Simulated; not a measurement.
The numbers below are computed, except where a source is named.
Pd XXX, 17 electrons, occupied as [Ne] 3s2 3p5 (the NIST ground configuration). Code: a radial shooting solver on a logarithmic mesh with Libxc functionals. Model: Dirac Kohn-Sham, PBE, spin-unpolarised, spherical densities, finite nucleus; open shells are shared between the two j in proportion to 2j + 1; Fermi nuclear charge, rms radius 4.5318 fm.

Normalised radial functions P(r) = r R(r) (large component), r in bohr:

r	1s1/2	2s1/2	3p1/2
0.003642	2.1012	0.7082	0.0288
0.005056	2.6819	0.8984	0.0477
0.007019	3.3382	1.1061	0.0796
0.009744	4.0127	1.3029	0.1329
0.01353	4.5965	1.4338	0.2195
0.01893	4.9286	1.4063	0.3579
0.02628	4.8032	1.1029	0.5532
0.03648	4.1168	0.4219	0.8005
0.05063	2.9558	-0.6345	1.0449
0.07029	1.6627	-1.8384	1.1513
0.09758	0.6682	-2.7056	0.9095
0.1355	0.1689	-2.7396	0.1569
0.1895	0.0212	-1.8920	-0.9868
0.2631	0.0011	-0.8420	-1.8415
0.3653	0.0000	-0.2106	-1.7838
0.5071	0.0000	-0.0242	-0.9761
0.7039	0.0000	-0.0010	-0.2719
0.9771	0.0000	0.0000	-0.0310

1s1/2: eigenvalue -25595 eV, 0 radial nodes, <r> = 0.0319 bohr, 90 % of the charge inside 0.0571 bohr. 2s1/2: eigenvalue -4934.4 eV, 1 radial node at r = 0.0421 bohr, <r> = 0.137 bohr, 90 % of the charge inside 0.211 bohr. 3p1/2: eigenvalue -1719.4 eV, 1 radial node at r = 0.142 bohr, <r> = 0.327 bohr, 90 % of the charge inside 0.485 bohr.

Run time: the run behind this took 0.07 s on one thread (processor not recorded).
